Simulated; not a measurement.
Isolated molecules relaxed with PBE0-D4/def2-TZVP; ΔE leaves out vibrations. CBS: MP2 limit from def2 TZ/QZ plus the TZ coupled-cluster correction, frozen cores. This one scheme is used for every species. DFT in def2-TZVPP. B3LYP here is the variant with VWN-RPA as its local correlation; programs differ in this. For Ge outer-core shells are correlated without core-valence functions, which leaves a few kJ/mol of doubt a bond. Scalar relativity is left out up to krypton. Each species was taken in one conformer, which may not be the lowest.

Reaction (ligand exchange at a Ge–O bond): `B[O][GeH2][CH3]` + `O=CO` → `[CH3][GeH2][O]C=O` + `BO`

Q: Is it downhill or uphill in electronic energy at CCSD(T)/CBS, and by how much? (An estimate is asked.)

A: Computed: Downhill: ΔE = -0.15 eV.

Q: What do these levels give: PBE-D4, r2SCAN-D4, B3LYP-D4, ωB97M-V, r2SCAN, PBE0, HF/def2-TZVPP, MP2/def2-TZVPP, CCSD/def2-TZVPP, HF/def2-QZVPP, SCS-MP2/def2-QZVPP, HF/CBS(def2)? (An estimate is asked.)

A: the program gave: PBE-D4 -0.14, r2SCAN-D4 -0.15, B3LYP-D4 -0.14, ωB97M-V -0.15, r2SCAN -0.14, PBE0 -0.13, HF/def2-TZVPP -0.10, MP2/def2-TZVPP -0.15, CCSD/def2-TZVPP -0.13, HF/def2-QZVPP -0.10, SCS-MP2/def2-QZVPP -0.14, HF/CBS(def2) -0.10 eV.

Largest T1 diagnostic among the species: 0.016.

In def2-TZVPP, CCSD(T) changes the Hartree–Fock value by −0.04 eV (the triples alone add −0.01 eV) and MP2 changes it by −0.05 eV.

Wall times of runs on species here (5 to 11 atoms): PBE-D4/def2-TZVPP single point (4 runs), 0.75 to 3.1 s each on 2 to 4 threads; CCSD(T)/def2-QZVPP single point (2 runs), 37 s to 8 min each on 2 threads. They ran on AMD EPYC or Arm Neoverse V1 (where recorded). Some hosts were shared, so the times are rough. The program was a development build.
